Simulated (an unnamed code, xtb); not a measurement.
# Relative energy of two isomers of C2H6SSi

Structure a: `C=C([SiH3])S`, a singlet. Structure b: `[SiH3]/C=C\S`, a singlet. Both are isolated molecules in the gas phase, relaxed with PBE0-D3(BJ)/def2-SVP; the shapes shown needn't be the lowest conformers.

a (Å):

```yaml
atoms:
  - { symbol: C, position_ang: [-0.8698, -1.3254, 3.5664] }
  - { symbol: C, position_ang: [-0.7449, -0.5544, 2.4749] }
  - { symbol: S, position_ang: [-1.3410, 1.1130, 2.4937] }
  - { symbol: Si, position_ang: [0.1973, -1.1245, 0.9535] }
  - { symbol: H, position_ang: [-1.3939, -0.9857, 4.4665] }
  - { symbol: H, position_ang: [-0.4378, -2.3299, 3.5920] }
  - { symbol: H, position_ang: [-0.6421, -0.8761, -0.2597] }
  - { symbol: H, position_ang: [0.5013, -2.5814, 1.0715] }
  - { symbol: H, position_ang: [1.4638, -0.3470, 0.8035] }
  - { symbol: H, position_ang: [-1.4983, 1.2524, 1.1591] }
```

b (Å):

```yaml
atoms:
  - { symbol: C, position_ang: [-1.2399, -1.0462, 1.9687] }
  - { symbol: C, position_ang: [-1.0229, 0.0824, 1.2727] }
  - { symbol: S, position_ang: [0.5091, 0.9410, 1.1933] }
  - { symbol: Si, position_ang: [-0.0011, -1.9925, 2.9963] }
  - { symbol: H, position_ang: [-0.2126, -3.4598, 2.8039] }
  - { symbol: H, position_ang: [-0.1643, -1.6929, 4.4536] }
  - { symbol: H, position_ang: [1.3927, -1.6371, 2.5921] }
  - { symbol: H, position_ang: [-2.2616, -1.4411, 1.9185] }
  - { symbol: H, position_ang: [-1.8327, 0.5477, 0.7003] }
  - { symbol: H, position_ang: [0.0930, 1.9003, 0.3426] }
```

Quicker runs give these differences E(b) − E(a): GFN2-xTB −0.32 kcal/mol; HF/STO-3G −1.15 kcal/mol (at GFN2-xTB geometries); r2SCAN-D4/def2-SVP −0.41 kcal/mol (at GFN2-xTB geometries).

**Question.** Estimate E(b) − E(a) at the level CCSD(T)/def2-SVP + ΔMP2/def2-TZVPP.

**Answer.** Not settled: CCSD(T)/def2-SVP + ΔMP2/def2-TZVPP gives E(b) − E(a) = +1.19 kcal/mol, but this leans on the basis-set step: CCSD(T) alone gives +0.88 kcal/mol.

Level by level:

```tsv
level	geometry	E(b) − E(a) (kcal/mol)	departure from the last row (kcal/mol)	job, with rough time for the two
GFN2-xTB	GFN2-xTB	−0.32	−1.51	optimisation
HF/STO-3G	GFN2-xTB	−1.15	−2.33	single point, 0.36 s
r2SCAN-D4/def2-SVP	GFN2-xTB	−0.41	−1.60	single point, 3 s
PBE0-D3(BJ)/def2-SVP	PBE0-D3(BJ)/def2-SVP	−0.07	−1.25	optimisation, 2 min
HF/def2-SVP	PBE0-D3(BJ)/def2-SVP	+0.57	−0.61	part of the CCSD(T) run
MP2/def2-SVP	PBE0-D3(BJ)/def2-SVP	+0.84	−0.35	part of the CCSD(T) run
CCSD(T)/def2-SVP	PBE0-D3(BJ)/def2-SVP	+0.88	−0.31	single point
CCSD(T)/def2-SVP + ΔMP2/def2-TZVPP	PBE0-D3(BJ)/def2-SVP	+1.19		single point, 16 s
```

As drawn, both hold the same kinds of bond in the same numbers.

HF/STO-3G puts the two in the other order. GFN2-xTB, r2SCAN-D4/def2-SVP, PBE0-D3(BJ)/def2-SVP find them nearly level. The largest departure from CCSD(T)/def2-SVP + ΔMP2/def2-TZVPP is that of HF/STO-3G, 2.33 kcal/mol. The last row adds to CCSD(T) the change of the MP2 difference between the two basis sets, here +0.31 kcal/mol.

With harmonic frequencies from PBE0-D3(BJ)/def2-SVP (ideal gas, rigid rotor, one conformer each, 298.15 K, 1 atm): on the last row, ΔE + ΔZPE = +1.15 kcal/mol. A mode under 50 cm⁻¹ makes harmonic enthalpies and free energies unreliable, so none is given.

The correlated steps freeze 12 core orbitals. Run with the unnamed code, xtb 6.7.1; the last row on 2 threads of Intel(R) Xeon(R) Platinum 8375C CPU @ 2.90GHz (Ice Lake) on a shared host.
